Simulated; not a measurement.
Values are calculated unless marked as measured or tabulated.
All-electron atom: In4+ in [Kr] 4d9. Code: a radial shooting solver on a logarithmic mesh with Libxc functionals. Model: non-relativistic Kohn-Sham, PBEsol, spin-polarised, spherical densities, point nucleus; open shells are filled with parallel spins first (spin-orbit coupling, left out, can overturn this in heavy ions); relativity is left out, which matters for an element this heavy.

X-ray form factor f0, the Fourier transform of the density (f0(0) = 45):

sin(theta)/lambda (1/angstrom),f0 (electrons)
0.05,44.582
0.1,43.378
0.15,41.526
0.2,39.220
0.25,36.668
0.3,34.059
0.4,29.214
0.5,25.307
0.6,22.387
0.8,18.551
1,15.857
1.25,12.883
1.5,10.293
2,6.924

Time and hardware: the run behind this took 0.24 s of wall time on one thread of Arm Neoverse N1. The host was shared with other jobs.
